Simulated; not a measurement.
`C#[C][Hf]([C]#C)([C]#C)[C]#C`, charge 0, multiplicity 1.

**Question.** Give a relaxed structure at PBE0-D4/def2-TZVP (the Gaussian-basis code of the program). (Estimate.)

**Answer.** The calculation gave: 
Cartesian coordinates in Å:
```
C -2.256 0.755 -2.408
C -1.445 0.486 -1.542
Hf -0.001 -0.001 0.000
C -0.453 1.125 1.797
C -0.700 1.759 2.805
C 1.991 0.510 -0.687
C 3.108 0.801 -1.068
C -0.095 -2.123 0.432
C -0.152 -3.314 0.671
H -2.967 0.991 -3.167
H -0.919 2.315 3.689
H 4.089 1.054 -1.404
H -0.200 -4.359 0.882
```
Point group Td.
This is one stationary point; other conformers may exist.

Wall time of a run on this molecule: PBE0-D4/def2-TZVP vibrational analysis, 4.4 min. It ran on one NVIDIA H100 GPU, with 2 threads of AMD EPYC 7R13. Shared host and GPU; development build.
